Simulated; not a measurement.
Nb0.5-, configuration [Kr] 4d(up 2, down 2) 5s(up 1, down 0.5) (fractional occupations, a model configuration).

Calculated with a radial shooting solver on a logarithmic mesh with Libxc functionals: scalar-relativistic Kohn-Sham, r2SCAN, spin-polarised, spherical densities, finite nucleus; meta-GGA in the generalised Kohn-Sham scheme; Fermi nuclear charge, rms radius 4.324 fm.

Energy parts (eV):
total: -103952.008
kinetic: 107033.583
electron-nucleus: -250531.025
Hartree: 42787.333
exchange-correlation: -3241.899

Orbitals (lengths in bohr, moments of r in powers of bohr):
1s up: occ. 1; eigenvalue (eV) -18848.16; <r> 0.03610
1s down: occ. 1; eigenvalue (eV) -18848.15; <r> 0.03610
2s up: occ. 1; eigenvalue (eV) -2646.109; <r> 0.1579
2s down: occ. 1; eigenvalue (eV) -2646.111; <r> 0.1579
2p up: occ. 3; eigenvalue (eV) -2359.990; <r> 0.1377
2p down: occ. 3; eigenvalue (eV) -2359.990; <r> 0.1377
3s up: occ. 1; eigenvalue (eV) -444.7302; <r> 0.4421
3s down: occ. 1; eigenvalue (eV) -444.7228; <r> 0.4421
3p up: occ. 3; eigenvalue (eV) -350.2465; <r> 0.4451
3p down: occ. 3; eigenvalue (eV) -350.2387; <r> 0.4451
3d up: occ. 5; eigenvalue (eV) -196.3052; <r> 0.4331
3d down: occ. 5; eigenvalue (eV) -196.2985; <r> 0.4330
4s up: occ. 1; eigenvalue (eV) -57.5548; <r> 1.162
4s down: occ. 1; eigenvalue (eV) -57.5506; <r> 1.163
4p up: occ. 3; eigenvalue (eV) -32.9620; <r> 1.305
4p down: occ. 3; eigenvalue (eV) -32.9616; <r> 1.304
4d up: occ. 2; eigenvalue (eV) -0.3778; <r> 2.331
4d down: occ. 2; eigenvalue (eV) -0.2360; <r> 2.296
5s up: occ. 1; eigenvalue (eV) -1.9610; <r> 3.937
5s down: occ. 0.5; eigenvalue (eV) -1.3927; <r> 4.020

The highest occupied level is 4d down at -0.236 eV. Summed over all electrons, <r^2> = 74.92 bohr^2, which gives a Langevin (diamagnetic) susceptibility term of -59.3 x 10^-6 cm^3/mol. The spin density at the nucleus is 4.130 e/bohr^3 (1s 0.036, 2s 0.028, 3s 0.000, 4s 0.116, 5s 3.950). Spin moment in Bohr magnetons: 0.5. The density falls to 0.001 e/bohr^3 at r = 5.17 bohr.

The calculation behind this needed 0.28 s (wall time) on one thread (processor not recorded).
